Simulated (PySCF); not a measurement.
Species: C₈H₁₂GaN.
SMILES with atom numbers: `[GaH3-:1][n+:2]1[cH:3][cH:4][c:5]([CH:6]2[CH2:7][CH2:8]2)[cH:9][cH:10]1` (hydrogens: H11, H12, H13 on Ga1; H14 on C3; H15 on C4; H16 on C6; H17, H18 on C7; H19, H20 on C8; H21 on C9; H22 on C10)

Structure used (PBE0-D3(BJ)/def2-SVP), in Å, numbered top down from 1:
```
atom  x, y, z in Å
Ga1    4.0715   -0.1243   -0.8168
N2     2.0029   -0.1832   -0.3745
C3     1.1477    0.6230   -1.0120
C4    -0.2078    0.6461   -0.7252
C5    -0.7237   -0.2011    0.2664
C6    -2.1565   -0.2354    0.6248
C7    -3.2195   -0.0453   -0.4323
C8    -2.9953    1.0205    0.5796
C9     0.1903   -1.0380    0.9191
C10    1.5323   -1.0006    0.5714
H11    4.4240   -1.6412   -0.5180
H12    4.5614    0.9477    0.2432
H13    3.9739    0.3520   -2.3266
H14    1.5803    1.2651   -1.7840
H15   -0.8524    1.3276   -1.2837
H16   -2.3932   -0.9427    1.4240
H17   -2.8765    0.1242   -1.4567
H18   -4.1163   -0.6650   -0.3563
H19   -3.7330    1.1540    1.3746
H20   -2.4979    1.9436    0.2695
H21   -0.1447   -1.7245    1.6990
H22    2.2683   -1.6475    1.0569
```

Computed with PySCF at PBE0/pcSseg-1, non-relativistic, on one gas-phase PBE0-D3(BJ)/def2-SVP geometry that isn't relaxed in the solvent. The solvent is an IEF-PCM continuum (van der Waals radii × 1.2). Only the electrostatic response of the medium enters. Spin–orbit coupling is left out although an atom past zinc is present.

```json
{"run": "gas", "E − E(gas) (kcal/mol)": "0.00", "HOMO (eV)": "-7.08", "HOMO–LUMO gap (eV)": "5.30", "dipole (D)": "8.24"}
{"run": "P", "E − E(gas) (kcal/mol)": "-7.22", "HOMO (eV)": "-7.54", "HOMO–LUMO gap (eV)": "6.04", "dipole (D)": "9.57"}
{"run": "Q", "E − E(gas) (kcal/mol)": "-8.23", "HOMO (eV)": "-7.58", "HOMO–LUMO gap (eV)": "6.11", "dipole (D)": "9.75"}
```

Task: The runs were made in chloroform and tetrahydrofuran. Which run belongs to which solvent?

Result: P = chloroform, Q = tetrahydrofuran. The dielectric constants are 4.711 (chloroform), 7.426 (tetrahydrofuran), and the energy falls further as ε rises. In this model the ground state sees the solvent through ε alone.

Task: How constant is the ratio of the lowering to (ε − 1)/(2ε + 1)?

Result: 
| solvent | (ε − 1)/(2ε + 1) | E − E(gas) (kcal/mol) | ratio (kcal/mol) | polarisation term (kcal/mol) |
| --- | --- | --- | --- | --- |
| chloroform | 0.356 | -7.22 | -20.3 | -8.08 |
| tetrahydrofuran | 0.405 | -8.23 | -20.3 | -9.35 |

The ratio changes by +0.1 % in size from chloroform to tetrahydrofuran. The polarisation term is half the interaction of the solute with the induced surface charges.

Hardware: an Arm Neoverse V2 with one thread, on a shared host. Cost: 67 s of wall time, 1.5 GiB resident at most. This is the whole shielding run at PBE0/pcSseg-1 in tetrahydrofuran, SCF included.
